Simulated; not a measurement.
Born–Oppenheimer molecular dynamics of CuHS (3 atoms, charge 0, multiplicity 1). It goes on from the last frame of an earlier run, with new velocities.

The calculation used RKS PBE0/def2-SVP.

```yaml
ensemble: NVE (velocity Verlet)
time_step: 0.5 fs
steps_asked: 100
starting_velocities_drawn_for: 100 K
seed: 731354
```

Frames 2.5 fs apart, positions in Å, forces in eV/Å.

Velocities at 0.0 fs (Å/ps):

```
S 1.16 -0.67 0.58
Cu -0.67 0.18 -0.35
H 4.97 10.16 3.69
```

```xyz
3
Properties=species:S:1:pos:R:3:forces:R:3 time_fs=0.0 energy_less_start_eV=0.000 T=100
S -0.464 0.555 -0.205 -1.51 0.38 -0.80
Cu 1.284 0.084 0.716 1.05 -0.54 0.53
H -1.032 -0.616 -0.627 0.46 0.16 0.27
3
Properties=species:S:1:pos:R:3:forces:R:3 time_fs=2.5 energy_less_start_eV=0.002 T=86
S -0.463 0.554 -0.204 -1.19 1.14 -0.55
Cu 1.283 0.084 0.716 1.11 -0.54 0.56
H -1.010 -0.592 -0.613 0.08 -0.60 -0.01
3
Properties=species:S:1:pos:R:3:forces:R:3 time_fs=5.0 energy_less_start_eV=-0.007 T=156
S -0.463 0.555 -0.205 -1.09 1.29 -0.48
Cu 1.283 0.084 0.716 1.11 -0.51 0.57
H -0.981 -0.602 -0.598 -0.02 -0.77 -0.08
3
Properties=species:S:1:pos:R:3:forces:R:3 time_fs=7.5 energy_less_start_eV=-0.039 T=400
S -0.466 0.558 -0.206 -1.31 0.44 -0.68
Cu 1.284 0.083 0.716 1.05 -0.46 0.54
H -0.951 -0.653 -0.586 0.26 0.02 0.15
3
Properties=species:S:1:pos:R:3:forces:R:3 time_fs=10.0 energy_less_start_eV=-0.053 T=512
S -0.471 0.562 -0.208 -1.32 -0.25 -0.75
Cu 1.286 0.082 0.717 0.93 -0.38 0.48
H -0.906 -0.704 -0.566 0.39 0.63 0.27
3
Properties=species:S:1:pos:R:3:forces:R:3 time_fs=12.5 energy_less_start_eV=-0.085 T=756
S -0.479 0.566 -0.212 -0.99 -0.15 -0.56
Cu 1.288 0.080 0.718 0.79 -0.27 0.41
H -0.840 -0.721 -0.531 0.20 0.43 0.15
3
Properties=species:S:1:pos:R:3:forces:R:3 time_fs=15.0 energy_less_start_eV=-0.103 T=893
S -0.488 0.570 -0.217 -0.52 0.50 -0.24
Cu 1.292 0.078 0.720 0.62 -0.15 0.33
H -0.762 -0.716 -0.488 -0.10 -0.35 -0.09
3
Properties=species:S:1:pos:R:3:forces:R:3 time_fs=17.5 energy_less_start_eV=-0.102 T=889
S -0.499 0.574 -0.223 -0.24 0.57 -0.08
Cu 1.296 0.076 0.722 0.44 -0.03 0.24
H -0.690 -0.728 -0.449 -0.20 -0.54 -0.16
3
Properties=species:S:1:pos:R:3:forces:R:3 time_fs=20.0 energy_less_start_eV=-0.099 T=863
S -0.510 0.579 -0.228 -0.07 -0.29 -0.06
Cu 1.301 0.074 0.725 0.24 0.08 0.14
H -0.629 -0.768 -0.419 -0.17 0.21 -0.08
3
Properties=species:S:1:pos:R:3:forces:R:3 time_fs=22.5 energy_less_start_eV=-0.072 T=657
S -0.521 0.584 -0.234 0.16 -0.91 0.00
Cu 1.306 0.072 0.727 0.05 0.17 0.04
H -0.579 -0.796 -0.394 -0.21 0.74 -0.05
3
Properties=species:S:1:pos:R:3:forces:R:3 time_fs=25.0 energy_less_start_eV=-0.061 T=574
S -0.532 0.587 -0.240 0.39 -0.68 0.15
Cu 1.310 0.071 0.730 -0.10 0.25 -0.03
H -0.541 -0.784 -0.372 -0.29 0.43 -0.12
3
Properties=species:S:1:pos:R:3:forces:R:3 time_fs=27.5 energy_less_start_eV=-0.044 T=441
S -0.542 0.589 -0.245 0.57 0.13 0.33
Cu 1.315 0.069 0.732 -0.23 0.32 -0.10
H -0.521 -0.749 -0.357 -0.34 -0.45 -0.23
```

Of the whole run (50 fs, mean temperature of the second half 488 K): The conserved energy stayed within 0.04 meV per atom of its start (net change -0.016 meV per atom), so the integration is sound. The system heated up, since it started high on the potential surface and ran downhill. A run of 0.05 ps of so small a system gives no equilibrium averages.

The run took 4.2 min on 1 CPU thread of a shared host.
